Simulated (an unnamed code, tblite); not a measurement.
Cost and result up the ladder for `CC(C)(C(=O)c1ccccc1)S(C)(=O)=O` (29 atoms). The state is a singlet with charge 0. Geometry: PBE0-D4/def2-SVP.

Cartesian coordinates in Å:
```
C -0.930 -0.808 -2.404
C -0.049 -0.635 -1.172
C 0.098 -1.959 -0.428
C -0.566 0.551 -0.329
O -1.067 1.493 -0.906
C -0.547 0.521 1.162
C 0.558 0.113 1.920
C 0.501 0.169 3.310
C -0.656 0.610 3.952
C -1.753 1.029 3.200
C -1.693 1.002 1.811
S 1.659 -0.219 -1.738
C 1.511 1.225 -2.771
O 2.430 0.168 -0.553
O 2.117 -1.329 -2.573
H -1.141 0.154 -2.887
H -0.445 -1.492 -3.115
H -1.893 -1.247 -2.102
H 0.368 -2.751 -1.140
H 0.865 -1.927 0.354
H -0.860 -2.219 0.046
H 1.478 -0.184 1.415
H 1.372 -0.129 3.897
H -0.698 0.639 5.044
H -2.657 1.388 3.699
H -2.533 1.351 1.207
H 2.552 1.512 -2.974
H 0.997 0.957 -3.701
H 0.982 2.017 -2.229
```

The unnamed code on 4 threads of AMD EPYC 7R43 on a shared host; xTB runs through tblite. Times are rough, summed over both states, and most runs start from the orbitals of an earlier one. PBE0-D4/def2-SVP serves as the yardstick here, not as an exact answer. The other state is a triplet.

The xTB rows come from tblite.

xTB has no spin-polarisation term.

```
           level  functions  wall time  vertical triplet (eV)  difference from PBE0-D4/def2-SVP (eV)
        GFN2-xTB         79          –                   3.28                                  -0.01
        GFN1-xTB         93          –                   3.53                                   0.24
 PBE-D4/def2-SVP        284       36 s                   3.11                                  -0.17
PBE0-D4/def2-SVP        284       69 s                   3.29                                   0.00
```
